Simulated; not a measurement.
Neutral roentgenium inside a hard spherical wall (all orbitals vanish at R), configuration held at [Rn] 5f14 6d10 7s1 and not refilled when levels cross. Calculated with a radial shooting solver on a logarithmic mesh with Libxc functionals: scalar-relativistic Kohn-Sham, PBEsol, spin-polarised, spherical densities, finite nucleus; open shells are filled with parallel spins first (spin-orbit coupling, left out, can overturn this in heavy ions); Fermi nuclear charge, rms radius 6.05 fm (estimated from 0.836 A^(1/3) + 0.57 fm). Eigenvalues in eV for spin up, with the zero of energy where the potential of the charges vanishes at infinity; a dash marks a level that is unbound or too diffuse for the functional's potential to be trusted. A positive occupied level is held by the wall or, in an anion where self-interaction has pushed it up, behind a barrier. The pressure on the wall is -dE/dV.

\begin{tabular}{lrrrrrrrrr}
R (bohr) & E (hartree) & kinetic (hartree) & e(5f) & e(6p) & e(7s) & e(6d) & e(7p, empty) & e(7d, empty) & pressure (GPa) \\ \hline
free & -45770.9999 & 60081.337 & -63.089 & -56.187 & -8.659 & -6.566 & - & - & 0 \\
20 & -45770.9999 & 60081.337 & -63.089 & -56.187 & -8.659 & -6.566 & - & - & < 0.0001 \\
15 & -45770.9999 & 60081.337 & -63.089 & -56.187 & -8.659 & -6.566 & -0.882 & - & < 0.0001 \\
10 & -45770.9999 & 60081.337 & -63.084 & -56.182 & -8.655 & -6.562 & -0.753 & 3.109 & 0.00150 \\
8 & -45770.9991 & 60081.346 & -63.033 & -56.132 & -8.616 & -6.517 & -0.406 & 5.045 & 0.0449 \\
7 & -45770.9963 & 60081.373 & -62.902 & -56.006 & -8.512 & -6.406 & 0.071 & 6.938 & 0.259 \\
6 & -45770.9836 & 60081.474 & -62.487 & -55.608 & -8.168 & -6.054 & 1.140 & 10.257 & 1.60 \\
3.5 & -45770.1075 & 60086.063 & -52.507 & -46.619 & 2.438 & 2.556 & 20.859 & 47.906 & 300 \\
3 & -45768.7749 & 60092.106 & -44.185 & -39.500 & 13.926 & 10.454 & 39.572 & 76.409 & 1100 \\
2.5 & -45764.8927 & 60108.871 & -28.324 & -25.946 & 41.270 & 27.335 & 80.881 & 132.84 & 4910 \\
1.5 & -45689.1871 & 60401.850 & 93.430 & 113.18 & 370.21 & 212.07 & 495.50 & 616.24 & 271000 \\
\end{tabular}

Run times: 11 timed runs behind this needed 0.41 to 0.5 s of wall time each (median 0.47 s), on one thread (processor not recorded).
